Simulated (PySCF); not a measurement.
C₂H₇OSi, charge +1, singlet, at a GFN2-xTB geometry (a state made from the parent by changing its charge); CCSD/STO-3G (PySCF).

Starting point, a job that works:

Input for PySCF:
```python
from pyscf import gto, scf, cc

mol = gto.Mole()
mol.atom = '''
    C     1.679491   -0.766761    0.183277
    Si   -0.013842    0.003422   -0.000573
    C    -1.718840   -0.713433    0.297205
    O     0.129601    1.497829   -0.489672
    H     1.861910   -1.101416    1.204342
    H     1.797713   -1.639542   -0.458690
    H     2.456393   -0.045361   -0.080145
    H    -2.325441   -0.689471   -0.610554
    H    -2.260992   -0.149238    1.058992
    H    -1.679054   -1.749449    0.630904
    H    -0.457451    2.225101   -0.702342
'''
mol.basis = 'sto-3g'
mol.charge = 1
mol.spin = 0
mol.verbose = 4
mol.build()

mf = scf.RHF(mol)
mf.kernel()

mycc = cc.CCSD(mf)
mycc.kernel()
print('E(CCSD) = %.10f' % mycc.e_tot)
mf.analyze()
```

It converges to -438.43370 Eh.

Edit:
```diff
 mol.basis = 'sto-3g'
-mol.charge = 1
+mol.charge = 2
 mol.spin = 0
```

What does the program do after this edit?

The charge was typed as 2. The program stops before any SCF cycle: `RuntimeError: Electron number 39 and spin 0 are not consistent`.

Edit:
```diff
 mol.atom = '''
-    C     1.679491   -0.766761    0.183277
-    Si   -0.013842    0.003422   -0.000573
-    C    -1.718840   -0.713433    0.297205
-    O     0.129601    1.497829   -0.489672
-    H     1.861910   -1.101416    1.204342
-    H     1.797713   -1.639542   -0.458690
-    H     2.456393   -0.045361   -0.080145
-    H    -2.325441   -0.689471   -0.610554
-    H    -2.260992   -0.149238    1.058992
-    H    -1.679054   -1.749449    0.630904
-    H    -0.457451    2.225101   -0.702342
+C     1.67949097   -0.76676134    0.18327706
+Si   -0.01384229    0.00342203   -0.00057296
+C    -1.71884048   -0.71343264    0.29720471
+O     0.12960145    1.49782891   -0.48967204
+H     1.86190981   -1.10141593    1.20434197
+H     1.79771275   -1.63954169   -0.45869020
+H     2.45639283   -0.04536099   -0.08014475
+H    -2.32544050   -0.68947125   -0.61055378
+H    -1.67905437   -1.74944905    0.63090419
+H    -0.45745107    2.22510113   -0.70234193
 '''
```

What happens when this is run?

The line of atom 9 (H) was lost. The program stops before any SCF cycle: `RuntimeError: Electron number 39 and spin 0 are not consistent`.

Edit:
```diff
 mf = scf.RHF(mol)
-mf.kernel()
```

What happens when this is run?

The SCF wasn't run ahead of the correlated step. The program accepts it and gives the same energy as the correct input, -438.43370 Eh, so here the slip does no harm.

Edit:
```diff
 mol.atom = '''
-    C     1.679491   -0.766761    0.183277
-    Si   -0.013842    0.003422   -0.000573
-    C    -1.718840   -0.713433    0.297205
-    O     0.129601    1.497829   -0.489672
-    H     1.861910   -1.101416    1.204342
-    H     1.797713   -1.639542   -0.458690
-    H     2.456393   -0.045361   -0.080145
-    H    -2.325441   -0.689471   -0.610554
-    H    -2.260992   -0.149238    1.058992
-    H    -1.679054   -1.749449    0.630904
-    H    -0.457451    2.225101   -0.702342
+C     1.67949097   -0.76676134    0.18327706
+Si   -0.01384229    0.00342203   -0.00057296
+C    -1.71884048   -0.71343264    0.29720471
+O     0.12960145    1.49782891   -0.48967204
+H     1.86190981   -1.10141593    1.20434197
+H     1.79771275   -1.63954169   -0.45869020
+H     2.45639283   -0.04536099   -0.08014475
+H    -2.32544050   -0.68947125   -0.61055378
+H    -2,26099201   -0.14923794    1.05899161
+H    -1.67905437   -1.74944905    0.63090419
+H    -0.45745107    2.22510113   -0.70234193
 '''
```

What does the program do after this edit?

A coordinate of atom 9 has a decimal comma. The run doesn't converge: `CCSD not converged`.
